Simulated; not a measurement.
Results of a calculation; reference values are marked as such.
Exchange energies: the exact (Fock) value of the Kohn-Sham orbitals and density-functional approximations, as 100 (|E| - |E exact|)/|E exact|, negative where the magnitude is too small. Species: P [Ne] 3s2 3p3; Sr [Kr] 5s2; Ca [Ar] 4s2; Be+ [He] 2s1; Sr28+ [Ne]. Level of theory: non-relativistic Kohn-Sham, PBE, spin-polarised, spherical densities, point nucleus (a radial shooting solver on a logarithmic mesh with Libxc functionals). Every spin shell is full or empty, so the densities are truly spherical. Functionals are evaluated on that one density, not self-consistently.

| functional | P | Sr | Ca | Be+ | Sr28+ |
|---|---|---|---|---|---|
| exact (hartree) | -22.6052 | -101.876 | -35.1892 | -2.49616 | -61.2126 |
| LDA | -8.08 | -5.43 | -7.36 | -13.41 | -8.19 |
| B88 | 0.00 | +0.06 | +0.02 | -0.22 | -0.35 |
| PBEsol | -3.52 | -2.48 | -3.25 | -5.56 | -3.80 |
| revPBE | -0.09 | -0.24 | -0.15 | +0.16 | -0.52 |
| PW86 | +0.55 | +0.01 | +0.45 | +0.56 | -0.13 |
| AM05 | -7.04 | -5.01 | -6.54 | -10.42 | -7.07 |
| B86b | +0.11 | +0.06 | +0.11 | -0.29 | -0.39 |
| G96 | +0.07 | +0.32 | +0.12 | -0.05 | -0.09 |
| TPSS | +0.25 | -0.14 | +0.17 | +0.41 | -0.15 |
| revTPSS | -0.42 | -0.83 | -0.55 | +0.29 | -0.88 |
| SCAN | +0.29 | +0.23 | +0.27 | +0.02 | +0.25 |
| r2SCAN | +0.04 | -0.05 | -0.02 | -0.02 | -0.04 |
| MS2 | +0.14 | -0.46 | +0.01 | +0.52 | -0.29 |
| TASK | -2.97 | -2.44 | -3.08 | -1.16 | -2.17 |

Cost: 5 timed runs behind this took 0.13 to 0.28 s of wall time each (median 0.2 s), on one thread (processor not recorded).
